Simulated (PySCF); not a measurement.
Al2Br4Cl2, quintet, geometry from GFN2-xTB of the parent state (such geometries of metal compounds can be far from the true shape) (a higher spin typed on purpose: for a closed-shell molecule this is an excited state); DF-PBE0/3-21G run with PySCF.

Input for PySCF:
```python
from pyscf import gto, scf, dft

mol = gto.M(
    atom='''
Al    1.575955    0.005173    0.008048
Al   -1.575955   -0.005173   -0.008048
Cl   -0.005018    1.560101   -0.020192
Br    2.609330   -0.000764    2.001339
Br    2.629573    0.017962   -1.974586
Cl    0.005018   -1.560101    0.020192
Br   -2.629798    0.052145    1.973678
Br   -2.609105   -0.069343   -2.000432
''',
    basis='3-21g',
    charge=0,
    spin=4,
    verbose=4,
)

mf = dft.UKS(mol)
mf.xc = 'pbe0'
mf = mf.density_fit(auxbasis='def2-universal-jkfit')
mf.kernel()
```

It wrote (shortened):

```
PySCF version 2.14.0

[INPUT] verbose = 4
[INPUT] num. atoms = 8
[INPUT] num. electrons = 200
[INPUT] charge = 0
[INPUT] spin (= nelec alpha-beta = 2S) = 4
[INPUT] symmetry False subgroup None
[INPUT] Mole.unit = angstrom
[INPUT] Symbol           X                Y                Z      unit          X                Y                Z       unit  Magmom
[INPUT]  1 Al     1.575955000000   0.005173000000   0.008048000000 AA    2.978123334639   0.009775553242   0.015208515850 Bohr   0.0
[INPUT]  2 Al    -1.575955000000  -0.005173000000  -0.008048000000 AA   -2.978123334639  -0.009775553242  -0.015208515850 Bohr   0.0
[INPUT]  3 Cl    -0.005018000000   1.560101000000  -0.020192000000 AA   -0.009482645693   2.948163616660  -0.038157349907 Bohr   0.0
[INPUT]  4 Br     2.609330000000  -0.000764000000   2.001339000000 AA    4.930919068611  -0.001443750759   3.781982592411 Bohr   0.0
[INPUT]  5 Br     2.629573000000   0.017962000000  -1.974586000000 AA    4.969172794551   0.033943260649  -3.731426749400 Bohr   0.0
[INPUT]  6 Cl     0.005018000000  -1.560101000000   0.020192000000 AA    0.009482645693  -2.948163616660   0.038157349907 Bohr   0.0
[INPUT]  7 Br    -2.629798000000   0.052145000000   1.973678000000 AA   -4.969597982929   0.098539768765   3.729710878079 Bohr   0.0
[INPUT]  8 Br    -2.609105000000  -0.069343000000  -2.000432000000 AA   -4.930493880233  -0.131039278656  -3.780268610816 Bohr   0.0

nuclear repulsion = 2387.43134337834
number of shells = 68
number of NR pGTOs = 324
number of NR cGTOs = 140
basis = 3-21g
ecp = {}

******** <class 'pyscf.df.df_jk.DFUKS'> ********
method = DFUKS
initial guess = minao
damping factor = 0
level_shift factor = 0
DIIS = <class 'pyscf.scf.diis.CDIIS'>
diis_start_cycle = 1
diis_space = 8
diis_damp = 0
SCF conv_tol = 1e-09
SCF conv_tol_grad = None
SCF max_cycles = 50
direct_scf = False
number electrons alpha = 102  beta = 98
XC library pyscf.dft.libxc version 7.1.2
    S. Lehtola, C. Steigemann, M. J. T. Oliveira, and M. A. L. Marques,  SoftwareX 7, 1–5 (2018)
XC functionals = pbe0
    C. Adamo and V. Barone,  J. Chem. Phys. 110, 6158 (1999)
    M. Ernzerhof and G. E. Scuseria,  J. Chem. Phys. 110, 5029 (1999)
radial grids:
    Treutler-Ahlrichs [JCP 102, 346 (1995); DOI:10.1063/1.469408] (M4) radial grids

becke partition: Becke, JCP 88, 2547 (1988); DOI:10.1063/1.454033
pruning grids: <function nwchem_prune>
grids dens level: 3
symmetrized grids: False
atomic radii adjust function: <function treutler_atomic_radii_adjust>
small_rho_cutoff = 0
Set gradient conv threshold to 3.16228e-05
tot grids = 157816
******** <class 'pyscf.df.df.DF'> ********
auxbasis = def2-universal-jkfit
init E= -11633.4085939945

cycle= 1 E= -11643.4013570164  delta_E= -9.99  |g|= 0.248  |ddm|= 4.45

cycle= 2 E= -11643.4171738568  delta_E= -0.0158  |g|= 0.195  |ddm|= 1.09

cycle= 3 E= -11643.4468989282  delta_E= -0.0297  |g|= 0.0293  |ddm|= 0.602

cycle= 4 E= -11643.4476714892  delta_E= -0.000773  |g|= 0.0142  |ddm|= 0.119

cycle= 5 E= -11643.4479836396  delta_E= -0.000312  |g|= 0.00366  |ddm|= 0.0827

cycle= 6 E= -11643.447901205  delta_E= 8.24e-05  |g|= 0.0157  |ddm|= 0.0695

cycle= 7 E= -11643.4483124721  delta_E= -0.000411  |g|= 0.00317  |ddm|= 0.0432

cycle= 8 E= -11643.4482072035  delta_E= 0.000105  |g|= 0.00307  |ddm|= 0.023

cycle= 9 E= -11643.4479367934  delta_E= 0.00027  |g|= 0.0044  |ddm|= 0.0648

cycle= 10 E= -11643.4476008948  delta_E= 0.000336  |g|= 0.0016  |ddm|= 0.157

cycle= 11 E= -11643.4475759853  delta_E= 2.49e-05  |g|= 0.00403  |ddm|= 0.0326

cycle= 12 E= -11643.4475930168  delta_E= -1.7e-05  |g|= 0.000801  |ddm|= 0.0204

cycle= 13 E= -11643.4476045495  delta_E= -1.15e-05  |g|= 0.000858  |ddm|= 0.02

cycle= 14 E= -11643.4476035168  delta_E= 1.03e-06  |g|= 0.000826  |ddm|= 0.00137

cycle= 15 E= -11643.4475993205  delta_E= 4.2e-06  |g|= 0.00196  |ddm|= 0.00587

cycle= 16 E= -11643.4476071418  delta_E= -7.82e-06  |g|= 0.000914  |ddm|= 0.015

cycle= 17 E= -11643.4476095484  delta_E= -2.41e-06  |g|= 0.000998  |ddm|= 0.0169

cycle= 18 E= -11643.4476111844  delta_E= -1.64e-06  |g|= 0.000959  |ddm|= 0.00386

cycle= 19 E= -11643.4476061153  delta_E= 5.07e-06  |g|= 0.000894  |ddm|= 0.009

cycle= 20 E= -11643.4475944551  delta_E= 1.17e-05  |g|= 0.000903  |ddm|= 0.0188

cycle= 21 E= -11643.4475977629  delta_E= -3.31e-06  |g|= 0.000714  |ddm|= 0.00648

cycle= 22 E= -11643.4475967643  delta_E= 9.99e-07  |g|= 0.000533  |ddm|= 0.00718

cycle= 23 E= -11643.4476013999  delta_E= -4.64e-06  |g|= 0.000703  |ddm|= 0.00881

cycle= 24 E= -11643.4475996274  delta_E= 1.77e-06  |g|= 0.000652  |ddm|= 0.00431

cycle= 25 E= -11643.4475939863  delta_E= 5.64e-06  |g|= 0.000368  |ddm|= 0.0139

cycle= 26 E= -11643.4475945473  delta_E= -5.61e-07  |g|= 0.000779  |ddm|= 0.00567

cycle= 27 E= -11643.4475943243  delta_E= 2.23e-07  |g|= 0.000496  |ddm|= 0.0024

cycle= 28 E= -11643.4475944453  delta_E= -1.21e-07  |g|= 0.000461  |ddm|= 0.00154

cycle= 29 E= -11643.4475962442  delta_E= -1.8e-06  |g|= 0.000585  |ddm|= 0.00541

cycle= 30 E= -11643.4475967069  delta_E= -4.63e-07  |g|= 0.000611  |ddm|= 0.00389

cycle= 31 E= -11643.4475965015  delta_E= 2.05e-07  |g|= 0.000583  |ddm|= 0.00312

cycle= 32 E= -11643.4475967134  delta_E= -2.12e-07  |g|= 0.000624  |ddm|= 0.00346

cycle= 33 E= -11643.4475984316  delta_E= -1.72e-06  |g|= 0.000717  |ddm|= 0.00506

cycle= 34 E= -11643.4475963996  delta_E= 2.03e-06  |g|= 0.00065  |ddm|= 0.0122

cycle= 35 E= -11643.4475959907  delta_E= 4.09e-07  |g|= 0.000753  |ddm|= 0.00368

cycle= 36 E= -11643.4475965132  delta_E= -5.22e-07  |g|= 0.000665  |ddm|= 0.00313

cycle= 37 E= -11643.447598852  delta_E= -2.34e-06  |g|= 0.000579  |ddm|= 0.0123

cycle= 38 E= -11643.4475996818  delta_E= -8.3e-07  |g|= 0.0006  |ddm|= 0.00119

cycle= 39 E= -11643.4475923269  delta_E= 7.35e-06  |g|= 0.000445  |ddm|= 0.0221

cycle= 40 E= -11643.4475922996  delta_E= 2.73e-08  |g|= 0.000258  |ddm|= 0.0113

cycle= 41 E= -11643.4475933684  delta_E= -1.07e-06  |g|= 0.000267  |ddm|= 0.00566

cycle= 42 E= -11643.4475935815  delta_E= -2.13e-07  |g|= 0.00028  |ddm|= 0.000954

cycle= 43 E= -11643.4475928119  delta_E= 7.7e-07  |g|= 0.000314  |ddm|= 0.00787

cycle= 44 E= -11643.4475929678  delta_E= -1.56e-07  |g|= 0.000342  |ddm|= 0.00123

cycle= 45 E= -11643.4475929523  delta_E= 1.56e-08  |g|= 0.000336  |ddm|= 9.68e-05

cycle= 46 E= -11643.4475924785  delta_E= 4.74e-07  |g|= 0.000294  |ddm|= 0.0051

cycle= 47 E= -11643.4475922892  delta_E= 1.89e-07  |g|= 0.000203  |ddm|= 0.00655

cycle= 48 E= -11643.4475924129  delta_E= -1.24e-07  |g|= 0.000195  |ddm|= 0.00126

cycle= 49 E= -11643.4475941733  delta_E= -1.76e-06  |g|= 0.000296  |ddm|= 0.00577

cycle= 50 E= -11643.4475932773  delta_E= 8.96e-07  |g|= 0.000273  |ddm|= 0.00246
SCF not converged.
SCF energy = -11643.4475932773 after 50 cycles  <S^2> = 6.0037656  2S+1 = 5.001506
```

The run did not converge; its last values are not results.
